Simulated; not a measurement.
Reaction (cleavage of the Si–Al bond): `C[O][Al]([NH2])[SiH3]` + `NC(O)(O)F` → `NC(O)(F)O[SiH3]` + `C[O][AlH][NH2]`

Isolated molecules relaxed with PBE0-D4/def2-TZVP; ΔE leaves out vibrations. CCSD(T)/CBS is the MP2 limit (def2-TZVPP, def2-QZVPP) plus CCSD(T) − MP2 in def2-TZVPP, frozen cores. This one scheme is used for every species. Functionals use def2-TZVPP. One conformer a species, not always the lowest.

```json
{"species": "`C[O][Al]([NH2])[SiH3]`", "PBE0-D4 energy (Eh)": "-704.55879"}
{"species": "`NC(O)(O)F`", "PBE0-D4 energy (Eh)": "-345.37652"}
{"species": "`NC(O)(F)O[SiH3]`", "PBE0-D4 energy (Eh)": "-635.98512"}
{"species": "`C[O][AlH][NH2]`", "PBE0-D4 energy (Eh)": "-413.97036"}
```

(1) Work out ΔE.

Largest T1 diagnostic among the species: 0.013.

Answers

(1) ΔE = (-635.98512) + (-413.97036) − (-704.55879) − (-345.37652) = -0.02017 Eh = -53.0 kJ/mol. CCSD(T)/CBS gives -72.1 kJ/mol.

In def2-TZVPP, CCSD(T) changes the Hartree–Fock value by +22.3 kJ/mol (the triples alone add +2.7 kJ/mol) and MP2 changes it by +12.7 kJ/mol. From PBE to PBE0 (25 % exact exchange), in def2-TZVPP and without D4, ΔE moves by −7.1 kJ/mol.

Wall-clock times of runs on species here: CCSD(T)/def2-TZVPP single point (4 runs), 11 s to 8.2 min each. They ran on 2 to 4 threads of AMD EPYC 7B13 or Arm Neoverse V1 (where recorded), plus one NVIDIA H100 GPU for one of the runs. Some shared hosts and GPUs; development build.
